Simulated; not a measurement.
Dispersion coefficients C6 (hartree bohr^6) between ground-configuration atoms and ions, from the Casimir-Polder integral (3/pi) of alpha_A(iw) alpha_B(iw). Calculated with a radial shooting solver on a logarithmic mesh with Libxc functionals: scalar-relativistic Kohn-Sham, LB94 model potential, spin-polarised, spherical densities, finite nucleus; open shells are filled with parallel spins first (spin-orbit coupling, left out, can overturn this in heavy ions); Fermi nuclear charge, rms radius of each element as measured or else 0.836 A^(1/3) + 0.57 fm. Response by self-consistent Sternheimer equations with the Hartree and adiabatic LDA kernel, the relativistic mass of each level held fixed and spin-orbit coupling left out. For heavy and open-shell atoms this level of theory can miss by tens of per cent.

C6,Pm2+,Rn,K2+,Be,Cs+,Ti3+
Pm2+,58.83,,,,,
Rn,146.3,396.7,,,,
K2+,28.55,70.07,13.94,,,
Be,90.77,278.8,41.58,250.1,,
Cs+,89.02,231.3,43.08,150.2,138.2,
Ti3+,18.34,42.99,8.957,24.06,26.93,5.938

Static polarisabilities (bohr^3): Pm2+ ([Xe] 4f5) 9.891, Rn ([Rn]) 32.80, K2+ ([Ne] 3s2 3p5) 4.051, Be ([He] 2s2) 42.85, Cs+ ([Xe]) 15.98, Ti3+ ([Ar] 3d1) 2.260. The combination rule 2 Ca Cb / ((alpha_b/alpha_a) Ca + (alpha_a/alpha_b) Cb) gives 41.51 for Ti3+-Rn, against 42.99 from the integral.

Timing: 6 timed runs behind this took 0.15 to 2.1 s of wall time each (median 0.92 s), on one thread (processor not recorded).
